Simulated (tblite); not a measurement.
Parent: `[CH2:1]=[C:2]([CH2:3][CH2:4][F:5])[SiH2:6][OH:7]` with C1–C2–C3–C4 100°, C2–C3–C4–F5 73°, C1–C2–Si6–O7 -107°, C2–Si6–O7–H -52°, C4H9FOSi.

Structures optimised with GFN2-xTB, isolated species. One conformer each, not checked by frequencies here.

```csv
coordinate of the parent,value
C1=C2,1.325 Å
C2–C3,1.509 Å
C3–C4,1.525 Å
C4–F5,1.380 Å
C2–Si6,1.900 Å
Si6–O7,1.621 Å
C1–C2–C3,119.4°
C1–C2–Si6,122.1°
C3–C2–Si6,118.6°
C2–C3–C4,112.2°
C3–C4–F5,111.3°
C2–Si6–O7,113.2°
```

How does the shared frame change in `[OH:1][SiH2:2]/[C:3](=[CH:4]\[F:5])[CH2:6][CH2:7][F:8]` with H–O1–Si2–C3 52°, O1–Si2–C3–C4 111°, Si2–C3–C6–C7 79°, C3–C6–C7–F8 -73°, C4H8F2OSi? Atoms pair as C1 = C4, C2 = C3, C3 = C6, C4 = C7, F5 = F8, Si6 = Si2, O7 = O1 (parent first).

```json
{"parent": "C1=C2", "relative": "C4=C3", "value in the relative": "1.321 Å", "change": "-0.004"}
{"parent": "C2–C3", "relative": "C3–C6", "value in the relative": "1.505 Å", "change": "-0.004"}
{"parent": "C3–C4", "relative": "C6–C7", "value in the relative": "1.526 Å", "change": "+0.001"}
{"parent": "C4–F5", "relative": "C7–F8", "value in the relative": "1.378 Å", "change": "-0.002"}
{"parent": "C2–Si6", "relative": "C3–Si2", "value in the relative": "1.907 Å", "change": "+0.007"}
{"parent": "Si6–O7", "relative": "Si2–O1", "value in the relative": "1.618 Å", "change": "-0.003"}
{"parent": "C1–C2–C3", "relative": "C4–C3–C6", "value in the relative": "117.8°", "change": "-1.6"}
{"parent": "C1–C2–Si6", "relative": "C4–C3–Si2", "value in the relative": "122.5°", "change": "+0.4"}
{"parent": "C3–C2–Si6", "relative": "C6–C3–Si2", "value in the relative": "119.8°", "change": "+1.2"}
{"parent": "C2–C3–C4", "relative": "C3–C6–C7", "value in the relative": "112.5°", "change": "+0.3"}
{"parent": "C3–C4–F5", "relative": "C6–C7–F8", "value in the relative": "111.2°", "change": "-0.1"}
{"parent": "C2–Si6–O7", "relative": "C3–Si2–O1", "value in the relative": "112.4°", "change": "-0.8"}
```

Of the parent's bonds, C2–Si6 changes most (+0.007 Å). Bonds of the relative outside the shared frame: C4–F5 1.346 Å. Point group C1 → C1.

How does the shared frame change in `[OH:1][SiH2:2]/[C:3](=[CH:4]\[CH:5]([F:6])[F:7])[CH2:8][CH2:9][F:10]` with H–O1–Si2–C3 -80°, O1–Si2–C3–C4 22°, C3–C4–C5–F6 175°, Si2–C3–C8–C9 -60°, C3–C8–C9–F10 74°, C5H9F3OSi? Atoms pair as C1 = C4, C2 = C3, C3 = C8, C4 = C9, F5 = F10, Si6 = Si2, O7 = O1 (parent first).

```
   parent   relative  value in the relative  change
    C1=C2      C4=C3                1.328 Å  +0.003
    C2–C3      C3–C8                1.503 Å  -0.006
    C3–C4      C8–C9                1.524 Å  -0.001
    C4–F5     C9–F10                1.375 Å  -0.005
   C2–Si6     C3–Si2                1.908 Å  +0.008
   Si6–O7     Si2–O1                1.625 Å  +0.004
 C1–C2–C3   C4–C3–C8                 118.5°    -0.9
C1–C2–Si6  C4–C3–Si2                 125.4°    +3.3
C3–C2–Si6  C8–C3–Si2                 116.1°    -2.5
 C2–C3–C4   C3–C8–C9                 112.3°    +0.1
 C3–C4–F5  C8–C9–F10                 110.8°    -0.5
C2–Si6–O7  C3–Si2–O1                 112.4°    -0.8
```

Of the parent's bonds, C2–Si6 changes most (+0.008 Å). Bonds of the relative outside the shared frame: C4–C5 1.496, C5–F6 1.355, C5–F7 1.369 Å. Point group C1 → C1.

How does the shared frame change in `[CH3:1][C:2](=[O:3])/[CH:4]=[C:5](\[CH2:6][CH2:7][F:8])[SiH2:9][OH:10]` with C1–C2–C4–C5 -167°, C4–C5–C6–C7 -83°, C5–C6–C7–F8 -66°, C4–C5–Si9–O10 108°, C5–Si9–O10–H 35°, C6H11FO2Si? Atoms pair as C1 = C4, C2 = C5, C3 = C6, C4 = C7, F5 = F8, Si6 = Si9, O7 = O10 (parent first).

| parent | relative | value in the relative | change |
| --- | --- | --- | --- |
| C1=C2 | C4=C5 | 1.341 Å | +0.016 |
| C2–C3 | C5–C6 | 1.501 Å | -0.008 |
| C3–C4 | C6–C7 | 1.525 Å | 0.000 |
| C4–F5 | C7–F8 | 1.383 Å | +0.003 |
| C2–Si6 | C5–Si9 | 1.906 Å | +0.006 |
| Si6–O7 | Si9–O10 | 1.616 Å | -0.005 |
| C1–C2–C3 | C4–C5–C6 | 121.8° | +2.4 |
| C1–C2–Si6 | C4–C5–Si9 | 121.1° | -1.0 |
| C3–C2–Si6 | C6–C5–Si9 | 117.1° | -1.5 |
| C2–C3–C4 | C5–C6–C7 | 111.2° | -1.0 |
| C3–C4–F5 | C6–C7–F8 | 110.7° | -0.6 |
| C2–Si6–O7 | C5–Si9–O10 | 111.2° | -2.0 |

Of the parent's bonds, C1–C2 changes most (+0.016 Å). Bonds of the relative outside the shared frame: C1–C2 1.511, C2=O3 1.215, C2–C4 1.469 Å. Point group C1 → C1.

The numbers are calculated, not measured.

Timing: 4 timed runs behind this (GFN2-xTB geometry optimisation; inputs of 16 to 21 atoms) needed 0.25 to 1.1 s of wall time each, on one thread of Arm Neoverse V1. The hosts were shared with other jobs.
